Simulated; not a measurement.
Isolated molecules relaxed with PBE0-D4/def2-TZVP; ΔE leaves out vibrations. CCSD(T)/CBS is the MP2 limit (def2-TZVPP, def2-QZVPP) plus CCSD(T) − MP2 in def2-TZVPP, frozen cores. This one scheme is used for every species. DFT in def2-TZVPP. For Ga outer-core shells are correlated without core-valence functions, which leaves a few kJ/mol of doubt a bond. Scalar relativity is left out up to krypton.

Reaction (ligand exchange at a Ga–N bond): `C[N](C)[GaH2]` + NH₃ → `[NH2][GaH2]` + `CNC`

```
        species  PBE-QIDH energy (Eh)
`C[N](C)[GaH2]`           -2059.89973
            NH₃             -56.50944
  `[NH2][GaH2]`           -1981.37658
          `CNC`            -135.03191
```

Task: Work out ΔE.

Result: ΔE = (-1981.37658) + (-135.03191) − (-2059.89973) − (-56.50944) = 0.00068 Eh = +1.8 kJ/mol. CCSD(T)/CBS gives +5.5 kJ/mol.

Largest T1 diagnostic among the species: 0.015.

From BLYP to BHLYP (50 % exact exchange), in def2-TZVPP and without D4, ΔE moves by −4.7 kJ/mol. Leaving LDA and LC-ωPBE aside and taking each functional with its dispersion term where it has one, the values, not all of them listed here, spread over 9.4 kJ/mol, from ωB97X-V to revPBE-D4. LDA lies +5.6 kJ/mol from PBE without D4.

Wall-clock times of runs on species here (4 to 12 atoms): LC-wPBE/def2-TZVPP single point (3 runs), 0.45 to 3 s each; PBE0-D4/def2-TZVP vibrational analysis (4 runs), 7.5 s to 2.8 min each. They ran on 2 to 4 threads of various AMD EPYC and Arm Neoverse processors (where recorded). Some hosts were shared, so the times are rough. The program was a development build.
